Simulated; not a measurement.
Reaction (cleavage of the Si–B bond): `N[B]([SiH3])[GeH3]` + `C#CO` → `C#CO[SiH3]` + `N[BH][GeH3]`

Calculated with an electronic-structure code (gas phase, PBE0-D4/def2-TZVP geometries, no zero-point term in ΔE). CCSD(T)/CBS is the MP2 limit (def2-TZVPP, def2-QZVPP) plus CCSD(T) − MP2 in def2-TZVPP, frozen cores. This one scheme is used for every species. DFT in def2-TZVPP. B3LYP here is the variant with VWN-RPA as its local correlation; programs differ in this. For Ge outer-core shells are correlated without core-valence functions, which leaves a few kJ/mol of doubt a bond. Scalar relativity is left out up to krypton. One conformer a species, not always the lowest.

CCSD(T)/CBS gives -101.6 kJ/mol.

Task: Another level gave -106.7 kJ/mol. Which?
A. B3LYP/def2-TZVPP
B. HF/def2-TZVPP
C. PBE-D4/def2-TZVPP
D. r2SCAN/def2-TZVPP

Result: A. B3LYP -106.7, HF/def2-TZVPP -129.1, PBE-D4 -79.3, r2SCAN -97.2 kJ/mol.

Largest T1 diagnostic among the species: 0.013.

In def2-TZVPP, CCSD(T) changes the Hartree–Fock value by +28.1 kJ/mol (the triples alone add +3.7 kJ/mol) and MP2 changes it by +20.1 kJ/mol. From PBE to PBE0 (25 % exact exchange), in def2-TZVPP and without D4, ΔE moves by −6.6 kJ/mol. The D4 term adds +4.4 kJ/mol with B3LYP and +2.6 kJ/mol with PBE0; it sums over pairs of atoms, weighted by their polarisabilities, and B3LYP, whose exchange is more repulsive, gets the larger term.

CCSD(T)/CBS has its own doubt, a few kJ/mol and more with outer-core shells, so smaller differences from it don't rank the levels.

Wall times of runs on species here (5 to 12 atoms): PBE-D4/def2-TZVPP single point (4 runs), 0.5 to 3 s each; PBE0-D4/def2-TZVP relaxation (4 runs), 3.5 to 44 s each; CCSD(T)/def2-TZVPP single point (4 runs), 2.7 s to 3.7 min each; PBE0-D4/def2-TZVP vibrational analysis (3 runs), 10 to 81 s each. They ran on 2 to 4 threads of various AMD EPYC and Arm Neoverse processors. The hosts were shared, so the times are rough. The program was a development build.
